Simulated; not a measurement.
Species: Bh4+. Configuration: [Rn] 5f14 6d3. Calculated with a radial shooting solver on a logarithmic mesh with Libxc functionals: scalar-relativistic Kohn-Sham, PBEsol, spin-polarised, spherical densities, finite nucleus; open shells are filled with parallel spins first (spin-orbit coupling, left out, can overturn this in heavy ions); Fermi nuclear charge, rms radius 5.97 fm (estimated from 0.836 A^(1/3) + 0.57 fm).

Local quantities along the radius. ELF = 1/(1 + alpha^2) is the electron localisation function; alpha = (tau - tau_W)/tau_unif compares the Pauli kinetic energy density with that of the uniform gas (summed over spins); -r V(r) is the screened charge that the Kohn-Sham potential of spin up presents (atomic units); s = |grad rho|/(2 (3 pi^2)^(1/3) rho^(4/3)) is the reduced gradient. tau is taken from the large components.

| r (bohr) | ELF | alpha | -r V(r) | s |
|---|---|---|---|---|
| 0.0008582 | 1.000 | 0.01668 | 106.3 | 1.024 |
| 0.001154 | 1.000 | 0.02080 | 106.0 | 0.9045 |
| 0.001564 | 0.999 | 0.02727 | 105.7 | 0.8143 |
| 0.002103 | 0.999 | 0.03750 | 105.2 | 0.7556 |
| 0.002849 | 0.997 | 0.05591 | 104.6 | 0.7231 |
| 0.003831 | 0.992 | 0.09013 | 103.8 | 0.7178 |
| 0.005151 | 0.975 | 0.1615 | 102.8 | 0.7367 |
| 0.006981 | 0.902 | 0.3298 | 101.4 | 0.7707 |
| 0.009385 | 0.672 | 0.6990 | 99.72 | 0.7756 |
| 0.01272 | 0.382 | 1.272 | 97.50 | 0.6475 |
| 0.0171 | 0.365 | 1.320 | 94.79 | 0.3975 |
| 0.02318 | 0.602 | 0.8135 | 91.36 | 0.2841 |
| 0.03116 | 0.751 | 0.5761 | 87.26 | 0.3553 |
| 0.04189 | 0.637 | 0.7556 | 82.32 | 0.4677 |
| 0.05678 | 0.359 | 1.337 | 76.32 | 0.3849 |
| 0.07633 | 0.507 | 0.9866 | 69.62 | 0.1948 |
| 0.1035 | 0.696 | 0.6606 | 61.90 | 0.3142 |
| 0.1391 | 0.427 | 1.159 | 53.73 | 0.4168 |
| 0.1885 | 0.451 | 1.104 | 45.01 | 0.1648 |
| 0.2534 | 0.708 | 0.6427 | 36.61 | 0.3072 |
| 0.3407 | 0.424 | 1.166 | 28.83 | 0.5302 |
| 0.4618 | 0.423 | 1.169 | 21.71 | 0.2224 |
| 0.6209 | 0.641 | 0.7482 | 15.65 | 0.3326 |
| 0.8415 | 0.482 | 1.037 | 10.82 | 0.4779 |
| 1.131 | 0.501 | 0.9982 | 7.776 | 0.5397 |
| 1.533 | 0.527 | 0.9471 | 6.033 | 0.8028 |
| 2.061 | 0.331 | 1.422 | 5.172 | 1.355 |
| 2.771 | 0.103 | 2.947 | 4.641 | 2.638 |
| 3.756 | 0.010 | 10.14 | 4.426 | 6.940 |
| 5.05 | 0.000 | 75.05 | 4.205 | 27.09 |

On this mesh the ELF has minima near r = 0.015, 0.057, 0.16, 0.40, 0.97 bohr, which separate the shells, and maxima near 0.031 (0.75), 0.10 (0.70), 0.25 (0.71), 0.62 (0.64), 1.3 (0.54).

Run time: the calculation behind this needed 0.38 s of wall time on one thread (processor not recorded).
